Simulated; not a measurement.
Rg, configuration [Rn] 5f14 6d10 7s1 (a chosen configuration; the ground configuration is not known). All-electron calculation, non-relativistic Kohn-Sham, exchange-only B88, spin-polarised, spherical densities, point nucleus; open shells are filled with parallel spins first (spin-orbit coupling, left out, can overturn this in heavy ions); relativity is left out, which matters for an element this heavy. Program: a radial shooting solver on a logarithmic mesh with Libxc functionals.

X-ray form factor f0, the Fourier transform of the density (f0(0) = 111):

sin(theta)/lambda (1/angstrom)  f0 (electrons)
0.05                                   109.477
0.1                                    105.576
0.15                                   100.448
0.2                                     94.895
0.25                                    89.377
0.3                                     84.148
0.4                                     74.932
0.5                                     67.315
0.6                                     60.914
0.8                                     50.548
1                                       42.700
1.25                                    35.784
1.5                                     30.862
2                                       23.069

Timing: the run behind this took 0.4 s (wall time) on one thread (processor not recorded).
